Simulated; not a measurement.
Question: Coulomb parameter of the 5d shell of the tantalum ion Ta3+ in the model configuration [Xe] 4f14 5d1 6s1, as a second difference U = [E(n + 0.25) + E(n - 0.25) - 2 E(n)] / (0.25)^2 with all orbitals relaxed. "Bare": the charge of the atom changes with n. "Screened": the 6s shell takes up the change at fixed total charge, which measures U(5d,5d) + U(6s,6s) - 2 U(5d,6s). Calculated with a radial shooting solver on a logarithmic mesh with Libxc functionals: scalar-relativistic Kohn-Sham, SCAN, spin-unpolarised, spherical densities, finite nucleus; meta-GGA in the generalised Kohn-Sham scheme; Fermi nuclear charge, rms radius 5.3507 fm. Estimate both.

Answer: U(bare) = 11.655 eV, U(screened by 6s) = 0.292 eV, against the Slater integral F0(5d,5d) = 13.721 eV with frozen orbitals.

Timing: 5 timed runs behind this took 0.1 to 0.14 s of wall time each (median 0.11 s), on one thread (processor not recorded).
